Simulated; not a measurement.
Species: neutral darmstadtium. Configuration: [Rn] 5f14 6d9 7s1 (a chosen configuration; the ground configuration is not known). All-electron calculation, scalar-relativistic Kohn-Sham, r2SCAN, spin-unpolarised, spherical densities, finite nucleus; meta-GGA in the generalised Kohn-Sham scheme; Fermi nuclear charge, rms radius 6.05 fm (estimated from 0.836 A^(1/3) + 0.57 fm). Program: a radial shooting solver on a logarithmic mesh with Libxc functionals.

Normalised radial functions P(r) = r R(r), r in bohr:

| r | 5p | 5f | 6p |
|---|---|---|---|
| 0.001004 | 0.0126 | 0.0000 | 0.0055 |
| 0.001596 | 0.0255 | 0.0000 | 0.0110 |
| 0.002559 | 0.0514 | 0.0000 | 0.0222 |
| 0.00407 | 0.1000 | 0.0000 | 0.0432 |
| 0.006524 | 0.1882 | 0.0001 | 0.0814 |
| 0.01038 | 0.3228 | 0.0006 | 0.1394 |
| 0.01664 | 0.4757 | 0.0030 | 0.2053 |
| 0.02667 | 0.4958 | 0.0145 | 0.2131 |
| 0.04242 | 0.1331 | 0.0594 | 0.0549 |
| 0.068 | -0.5528 | 0.2030 | -0.2403 |
| 0.1082 | -0.5041 | 0.4963 | -0.2073 |
| 0.1734 | 0.7462 | 0.7285 | 0.3325 |
| 0.2758 | 0.4720 | 0.2652 | 0.1293 |
| 0.4421 | -1.4681 | -0.8692 | -0.5957 |
| 0.7088 | -1.1375 | -1.2556 | 0.3171 |
| 1.127 | -0.1808 | -0.6655 | 1.0847 |
| 1.807 | -0.0049 | -0.1553 | 0.5378 |
| 2.874 | 0.0000 | -0.0153 | 0.0859 |
| 4.608 | 0.0000 | -0.0004 | 0.0032 |
| 7.329 | 0.0000 | 0.0000 | 0.0000 |

5p: eigenvalue -454.14 eV, 3 radial nodes at r = 0.0467, 0.133, 0.309 bohr, <r> = 0.543 bohr, 90 % of the charge inside 0.767 bohr. 5f: eigenvalue -56.511 eV, 1 radial node at r = 0.311 bohr, <r> = 0.752 bohr, 90 % of the charge inside 1.14 bohr. 6p: eigenvalue -53.936 eV, 4 radial nodes at r = 0.0465, 0.132, 0.295, 0.636 bohr, <r> = 1.23 bohr, 90 % of the charge inside 1.77 bohr.

The calculation behind this needed 0.23 s of wall time on one thread of Arm Neoverse N1. The host was shared with other jobs, which can slow a run.
